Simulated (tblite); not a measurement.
Parent: `[CH3:1][CH2:2][NH:3][C:4](=[O:5])[C@@H:6]1[CH2:7][CH2:8][SiH2:9]1` with C1–C2–N3–C4 110°, C2–N3–C4–O5 8°, N3–C4–C6–C7 -162°, C4–C6–C7–C8 -125°, C6–C7–C8–Si9 10°, C7–C8–Si9–C6 -8°, C4–C6–Si9–C8 125°, C6H13NOSi.

Computed geometry: GFN2-xTB, gas phase. One conformer each, not checked by frequencies here.

```tsv
coordinate of the parent	value
C1–C2	1.526 Å
C2–N3	1.445 Å
N3–C4	1.360 Å
C4=O5	1.216 Å
C4–C6	1.495 Å
C6–C7	1.540 Å
C7–C8	1.543 Å
C8–Si9	1.906 Å
C6–Si9	1.931 Å
C1–C2–N3	111.7°
C2–N3–C4	122.7°
N3–C4–O5	122.2°
N3–C4–C6	114.2°
O5–C4–C6	123.6°
C4–C6–C7	114.5°
C4–C6–Si9	113.1°
C7–C6–Si9	90.2°
C6–C7–C8	100.8°
C7–C8–Si9	91.1°
C6–Si9–C8	76.5°
```

Question: How does the shared frame change in `[CH3:1][CH2:2][NH:3][C:4](=[O:5])[C@@H:6]1[SiH2:7][CH2:8][C:9]1=[O:10]` with C1–C2–N3–C4 104°, C2–N3–C4–O5 7°, N3–C4–C6–Si7 152°, C4–C6–Si7–C8 -128°, C6–Si7–C8–C9 9°, Si7–C8–C9–O10 163°, C4–C6–C9–C8 132°, C6H11NO2Si? Atoms pair as C1 = C1, C2 = C2, N3 = N3, C4 = C4, O5 = O5, C6 = C6, C7 = C9, C8 = C8, Si9 = Si7 (parent first).

Answer: 
```
   parent   relative  value in the relative  change
    C1–C2      C1–C2                1.525 Å  -0.001
    C2–N3      C2–N3                1.446 Å  +0.001
    N3–C4      N3–C4                1.345 Å  -0.015
    C4=O5      C4=O5                1.216 Å   0.000
    C4–C6      C4–C6                1.517 Å  +0.022
    C6–C7      C6–C9                1.514 Å  -0.026
    C7–C8      C9–C8                1.510 Å  -0.033
   C8–Si9     C8–Si7                1.925 Å  +0.019
   C6–Si9     C6–Si7                1.917 Å  -0.014
 C1–C2–N3   C1–C2–N3                 111.8°    +0.1
 C2–N3–C4   C2–N3–C4                 122.6°    -0.1
 N3–C4–O5   N3–C4–O5                 124.8°    +2.6
 N3–C4–C6   N3–C4–C6                 114.2°     0.0
 O5–C4–C6   O5–C4–C6                 120.9°    -2.7
 C4–C6–C7   C4–C6–C9                 115.4°    +0.9
C4–C6–Si9  C4–C6–Si7                 116.9°    +3.8
C7–C6–Si9  C9–C6–Si7                  90.4°    +0.2
 C6–C7–C8   C6–C9–C8                 102.1°    +1.3
C7–C8–Si9  C9–C8–Si7                  90.2°    -0.9
C6–Si9–C8  C6–Si7–C8                  75.4°    -1.1
```

Of the parent's bonds, C7–C8 changes most (-0.033 Å). Bonds of the relative outside the shared frame: C9=O10 1.204 Å. Point group C1 → C1.

Timing: two timed runs behind this (GFN2-xTB geometry optimisation; inputs of 21 to 22 atoms) needed 2 s of wall time each, on one thread of Arm Neoverse N1 or Arm Neoverse V1. The hosts were shared, so the times are rough.
